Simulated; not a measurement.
Two isomers of CH7AlOSi: A = `C[SiH2][AlH][OH]`, B = `O[CH]([AlH2])[SiH3]`.

Program: an electronic-structure code. Geometries: PBE0-D4/def2-TZVP. ΔE: electronic, gas phase. CBS: MP2 limit from def2 TZ/QZ plus the TZ coupled-cluster correction, frozen cores. DFT in def2-TZVPP. Each species was taken in one conformer, which may not be the lowest.

(1) Which isomer does CCSD(T)/CBS put lower? Give the gap. (Best estimate.)

(2) Give E(B) − E(A) in kcal/mol with HF/def2-TZVPP, CCSD/def2-TZVPP, B2PLYP, BLYP-D4, LDA (SPW92), PBE0-D4, ωB97M-V. (Estimate.)

(3) Does the order hold for the free energy at 298.15 K (harmonic terms from PBE0-D4)? (Best estimate.)

Largest T1 diagnostic: 0.012.

Answers

(1) Computed: A, by 64.7 kcal/mol.

(2) Computed: HF/def2-TZVPP 64.6, CCSD/def2-TZVPP 64.9, B2PLYP 64.8, BLYP-D4 62.0, LDA (SPW92) 62.0, PBE0-D4 64.1, ωB97M-V 62.0. None reverses the order clearly.

(3) The program gave: Yes: G(B) − G(A) = +61.7 kcal/mol, for one conformer each. Modes under 60 cm⁻¹, often nearly free rotors, make the harmonic entropy too high.

From BLYP to BHLYP (50 % exact exchange), in def2-TZVPP and without D4, E(B) − E(A) moves by +1.4 kcal/mol. At CCSD(T), def2-SVP lies −2.6 kcal/mol from the extrapolated value and def2-TZVPP −0.2 kcal/mol.

Wall times of runs on species here (11 atoms): BLYP-D4/def2-TZVPP single point (2 runs), 1.9 to 2.2 s each; CCSD(T)/def2-TZVPP single point (2 runs), 1.9 to 3.8 min each. They ran on 2 threads of Intel Xeon 6975P-C or Intel Xeon Platinum 8488C. The hosts were shared with other jobs. The program was a development build.
